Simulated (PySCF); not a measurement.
Mean polarisability (bohr³) of eight silicon and germanium compounds: PBE beside HF, computed with PySCF for isolated molecules in the bases named; differences from unrounded values. The eight are the first of their class met in an unordered collection, after screening for sound electronic states; none was chosen by its value. Each molecule has one DFT geometry for both levels.

```tsv
molecule	basis	HF	PBE	difference
CH8FNSi2, SMILES N[SiH2]C[SiH2]F	def2-TZVP	63.6	[?]	[?]
CH7ClN2Si, SMILES NC[Si@@H](N)Cl	def2-TZVP	59.9	68.4	8.5
C2H5NO2Si, SMILES O[Si@@H]1C=NCO1	def2-TZVP	52.8	[?]	[?]
trisilylphosphine (H₉PSi₃), SMILES [SiH3]P([SiH3])[SiH3]	def2-TZVP	104.3	115.9	11.6
GeH6N2O, SMILES [NH2][GeH]([NH2])[OH]	def2-TZVP	43.3	50.4	7.1
Si(All)(F)(H)2 (C3H7FSi), SMILES [SiH2](F)CC=C	def2-TZVP	58.1	63.6	5.5
Ge(H)(OH)2(NH2) (GeH5NO2), SMILES [NH2][GeH]([OH])[OH]	def2-TZVP	38.2	[?]	[?]
Ge(All)(H)3 (C₃H₈Ge), SMILES C=C[CH2][GeH3]	def2-TZVP	67.0	72.3	5.4
```

**Question.** Complete the blanks. (An estimate is asked for; the answer gives what the named calculation found.)

**Answer.** 
- C2H5NO2Si, SMILES O[Si@@H]1C=NCO1, PBE: 60.1
- C2H5NO2Si, SMILES O[Si@@H]1C=NCO1, difference: 7.2
- CH8FNSi2, SMILES N[SiH2]C[SiH2]F, PBE: 72.6
- CH8FNSi2, SMILES N[SiH2]C[SiH2]F, difference: 9.0
- Ge(H)(OH)2(NH2) (GeH5NO2), SMILES [NH2][GeH]([OH])[OH], PBE: 45.0
- Ge(H)(OH)2(NH2) (GeH5NO2), SMILES [NH2][GeH]([OH])[OH], difference: 6.8

PBE lies below HF in 0 and above it in 8 of the eight; the mean signed difference is 7.6 and the largest 11.6 bohr³.
